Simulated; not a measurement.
`C[CH](F)[GaH2]` + H–F → `F[CH](F)[GaH2]` + CH₄  (substitution at a C–C bond)

Program: an electronic-structure code. Geometries: PBE0-D4/def2-TZVP. ΔE: electronic, gas phase. CCSD(T)/CBS adds triple-zeta CCSD(T) − MP2 to the extrapolated MP2 energy (def2 sets, frozen cores). This one scheme is used for every species. DFT in def2-TZVPP. HSE06 is defined as in plane-wave codes. For Ga outer-core shells are correlated without core-valence functions, which leaves a few kJ/mol of doubt a bond. Scalar relativity is left out up to krypton.

```
             level  ΔE (kJ/mol)  difference from CCSD(T)/CBS
           PBE0-D4         16.6                        -11.4
        r2SCAN0-D4         13.8                        -14.2
            B2PLYP         11.9                        -16.1
          PBE-QIDH         21.4                         -6.6
              PBE0         13.0                        -15.0
             HSE06         13.0                        -15.0
             BHLYP          6.8                        -21.2
         CAM-B3LYP          4.4                        -23.6
       HF/def2-SVP         -8.3                        -36.3
  CCSD(T)/def2-SVP          4.9                        -23.1
     HF/def2-TZVPP          1.8                        -26.2
    MP2/def2-TZVPP         29.5                          1.5
   CCSD/def2-TZVPP         20.4                         -7.6
CCSD(T)/def2-TZVPP         21.4                         -6.6
      HF/CBS(def2)          2.0                        -26.0
     MP2/CBS(def2)         36.1                          8.1
       CCSD(T)/CBS         28.0                            0
```

Largest T1 diagnostic among the species: 0.013.

From BLYP to BHLYP (50 % exact exchange), in def2-TZVPP and without D4, ΔE moves by +8.8 kJ/mol. Leaving LDA and LC-ωPBE aside and taking each functional with its dispersion term where it has one, the values, not all of them listed here, spread over 14.9 kJ/mol, from BLYP-D4 to PBE-QIDH. LDA lies +6.4 kJ/mol from PBE without D4. In def2-TZVPP, CCSD(T) changes the Hartree–Fock value by +19.6 kJ/mol (the triples alone add +1.1 kJ/mol) and MP2 changes it by +27.6 kJ/mol.

CCSD(T)/CBS has its own doubt, a few kJ/mol and more with outer-core shells, so smaller differences from it don't rank the levels.

Wall times of runs on species here (2 to 10 atoms): BLYP-D4/def2-TZVPP single point (4 runs), 0.15 to 1.9 s each; PBE0-D4/def2-TZVPP single point (4 runs), 0.15 to 2.5 s each; LC-wPBE/def2-TZVPP single point (2 runs), 2.2 to 2.3 s each; r2SCAN0-D4/def2-TZVPP single point (4 runs), 0.45 to 4.3 s each; CCSD(T)/def2-TZVPP single point (4 runs), 0.25 s to 2 min each; PBE0-D4/def2-TZVP vibrational analysis (4 runs), 1.2 s to 1.9 min each. They ran on 2 to 4 threads of Arm Neoverse V1 or Arm Neoverse V2 (where recorded). Some hosts were shared with other jobs. The program was a development build.
